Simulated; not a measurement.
Consider the formal exchange of groups at a C–Si bond: `FC[SiH2]CBr` + `BC` → `BCCBr` + `FC[SiH3]`.

Gas-phase electronic energies from the program, PBE0-D4/def2-TZVP geometries. CCSD(T)/CBS adds triple-zeta CCSD(T) − MP2 to the extrapolated MP2 energy (def2 sets, frozen cores). This one scheme is used for every species. DFT in def2-TZVPP. For Br outer-core shells are correlated without core-valence functions, which leaves a few kJ/mol of doubt a bond. Scalar relativity is left out up to krypton. One conformer a species, not always the lowest.

| level | ΔE (kcal/mol) |
| --- | --- |
| r2SCAN-D4 | 9.6 |
| r2SCAN | 9.5 |
| PBE0 | 8.8 |
| HF/def2-TZVPP | 7.3 |
| MP2/def2-TZVPP | 8.9 |
| CCSD/def2-TZVPP | 8.4 |
| HF/def2-QZVPP | 7.3 |
| MP2/def2-QZVPP | 9.1 |

Q: What does CCSD(T)/CBS give? (Estimate.)

A: Computed: +8.9 kcal/mol. The listed levels differ from it by 0.7, 0.6, -0.1, -1.6, 0.0, -0.5, -1.6, 0.2 kcal/mol.

Largest T1 diagnostic among the species: 0.011.

In def2-TZVPP, CCSD(T) changes the Hartree–Fock value by +1.2 kcal/mol (the triples alone add +0.1 kcal/mol) and MP2 changes it by +1.6 kcal/mol.

CCSD(T)/CBS has its own doubt, a few kJ/mol and more with outer-core shells, so smaller differences from it don't rank the levels.

Wall times of runs on species here (7 to 11 atoms): PBE0-D4/def2-TZVPP single point (4 runs), 1.3 to 6 s each on 2 to 4 threads; PBE0-D4/def2-TZVP vibrational analysis (2 runs), 38 to 55 s each on 2 threads. They ran on various AMD EPYC and Arm Neoverse processors (where recorded). Some hosts were shared with other jobs. The program was a development build.
